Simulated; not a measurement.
Starting geometry of a relaxation: BCl2 (intended: SMILES Cl[B]Cl), positions of B2 and Cl3 exchanged.

```xyz
3

Cl    -1.4754    -0.3185     0.0250
B      1.4919    -0.2277    -0.0252
Cl    -0.0165     0.5462     0.0002
```
Charge 0, spin multiplicity 2.

The numbers are results of PBE/def2-TZVP, unrestricted, not measurements.

After 9 energy evaluations the energy has fallen by 97.8 kcal/mol and it ends as a unit of BCl + Cl held by a long Cl1···Cl3 bond of 2.71 Å. Against the start: No longer counted as bonds: Cl1–Cl3 (1.70 → 2.71 Å). The end point (C∞v): minimum.

Final geometry:
```xyz
3

Cl    -2.3608    -0.2253     0.0400
B      2.0251     0.1916    -0.0343
Cl     0.3358     0.0337    -0.0057
```

Another start of this set ends 80.1 kcal/mol lower at this level (the intended structure, SMILES Cl[B]Cl; C2v). At the end point <S²> = 0.75. Which piece holds the spin is not read from the run. Bonds are judged by distance (1.2 times the sum of covalent radii, 1.32 for bridging hydrogen, 1.5 where pieces are held stiffly; atoms across a flat four-ring of two O, N, S or halogen bridges, and doubly bridged s-block atoms, are not joined).
